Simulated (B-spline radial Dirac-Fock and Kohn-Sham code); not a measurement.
**Two-hole binding energies of Rn³⁺**

System: radon as Rn³⁺, configuration [Xe] 4f14 5d10 6s2 6p3.

Model: ΔSCF Dirac-Fock with Breit, self-energy and vacuum polarisation, finite nucleus, configuration average. Program: a radial atomic solver. U is the two-hole binding energy less the two single-hole energies, the effective repulsion of the holes after relaxation. Each two-hole energy is an average over J within one jj subconfiguration.

```
          holes  E(a) (eV)  E(b) (eV)  E(ab) (eV)  U (eV)
   2s⁻¹ 2p1/2⁻¹    18095.2    17370.3     35739.8   274.3
        2p1/2⁻²    17370.3    17370.3     35114.9   374.3
   2s⁻¹ 2p3/2⁻¹    18095.2    14651.4     32993.7   247.1
        2p3/2⁻²    14651.4    14651.4     29588.5   285.7
2p1/2⁻¹ 3p3/2⁻¹    17370.3     3576.8     21063.4   116.3
2p1/2⁻¹ 3d3/2⁻¹    17370.3     3054.7     20549.1   124.2
2p1/2⁻¹ 3d5/2⁻¹    17370.3     2926.7     20419.9   123.0
2p3/2⁻¹ 3p1/2⁻¹    14651.4     4197.7     18974.5   125.3
2p3/2⁻¹ 3d5/2⁻¹    14651.4     2926.7     17696.0   117.9
3d3/2⁻¹ 3d5/2⁻¹     3054.7     2926.7      6075.4    94.0
        4d3/2⁻²      604.9      604.9      1246.5    36.6
4d3/2⁻¹ 4d5/2⁻¹      604.9      575.7      1217.4    36.8
        4f7/2⁻²      263.1      263.1           ?       ?
        5d3/2⁻²      88.16      88.16       194.2    17.9
```

Q: Give the missing two-hole energy and U.

A: E(ab) = 562.4 eV and U = 36.2 eV.

Run: 61 s of CPU time on 1 thread of Neoverse-V2 (shared host), peak memory 0.66 GiB.

Values without a named source are computed, but for edge energies of neutral atoms, which are taken from tables.
